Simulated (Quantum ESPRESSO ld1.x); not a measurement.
Ionisation ladder of uranium, from U to U21+. Each ion is in the ground configuration listed by NIST, and IE = E(next ion) - E(this ion). Method: scalar-relativistic Kohn-Sham, LDA (Slater exchange, Perdew-Zunger correlation), spin-polarised, spherical densities, point nucleus; open shells are filled with parallel spins first; computed with ld1.x of Quantum ESPRESSO 7.5.

species       configuration  E (hartree)  IE, Delta-SCF (eV)  -e(HOMO) (eV)     HOMO  <r> HOMO (bohr)  IE, NIST (eV)       kind  error (eV)
U          [Rn] 5f3 6d1 7s2   -27965.165               5.854          2.773    6d up             3.19          6.194       exp.      -0.340
U+             [Rn] 5f3 7s2   -27964.950              11.713         10.008  7s down             3.69           11.6       exp.      +0.113
U2+                [Rn] 5f4   -27964.519              20.302         14.246    5f up             1.52           19.8       exp.      +0.502
U3+                [Rn] 5f3   -27963.773              33.489         26.588    5f up             1.40             37       exp.      -3.211
U4+                [Rn] 5f2   -27962.542              48.082         40.528    5f up             1.32             46     theory      +2.082
U5+                [Rn] 5f1   -27960.775              63.833         55.729    5f up             1.26             62  semi-emp.      +1.833
U6+                    [Rn]   -27958.430              92.794         86.277       6p             1.63             89     theory      +3.794
U7+                [Hg] 6p5   -27955.020              106.10         99.476  6p down             1.60            101     theory        +5.1
U8+                [Hg] 6p4   -27951.120              119.57         112.90  6p down             1.57            116     theory        +3.6
U9+                [Hg] 6p3   -27946.726              136.34         129.30    6p up             1.54            129     theory        +7.4
U10+               [Hg] 6p2   -27941.716              150.71         143.59    6p up             1.52            158     theory        -7.3
U11+               [Hg] 6p1   -27936.177              165.14         158.03    6p up             1.49            173     theory        -7.9
U12+                   [Hg]   -27930.109              214.66         206.53       6s             1.30            210     theory        +4.7
U13+     [Xe] 4f14 5d10 6s1   -27922.220              232.70         224.46    6s up             1.28            227     theory        +5.7
U14+         [Xe] 4f14 5d10   -27913.668              327.66         315.06       5d            0.842            323     theory        +4.7
U15+          [Xe] 4f14 5d9   -27901.627              353.53         340.74  5d down            0.832            348     theory        +5.5
U16+          [Xe] 4f14 5d8   -27888.635              379.77         366.82  5d down            0.822            375     theory        +4.8
U17+          [Xe] 4f14 5d7   -27874.679              406.36         393.26  5d down            0.813            402     theory        +4.4
U18+          [Xe] 4f14 5d6   -27859.745              433.23         420.02  5d down            0.804            431     theory        +2.2
U19+          [Xe] 4f14 5d5   -27843.824              467.04         453.34    5d up            0.795            458     theory        +9.0
U20+          [Xe] 4f14 5d4   -27826.661              495.23         481.38    5d up            0.787            497     theory        -1.8
U21+          [Xe] 4f14 5d3   -27808.462              523.75         509.75    5d up            0.778            525     theory        -1.3

Reference values: NIST Atomic Spectra Database (exp. = measured, semi-emp. = semi-empirical, theory = theoretical value adopted there). The ionisation energy per charge of the ion left behind rises most, in proportion, at U14+ ([Xe] 4f14 5d10), from 16.621 to 21.844 eV. Against the entries that are not theoretical the mean signed error is -1.6 % and the largest -8.7 %. Open shells are spherical and high-spin; term and fine-structure splittings are not resolved. Spin-orbit splitting is averaged out at the scalar-relativistic level.

Beside tabulated values, note that scalar-relativistic runs lack spin-orbit coupling.

Cost: 23 timed runs behind this needed 0.81 to 1.1 s of wall time each (median 0.94 s), on one thread (processor not recorded).
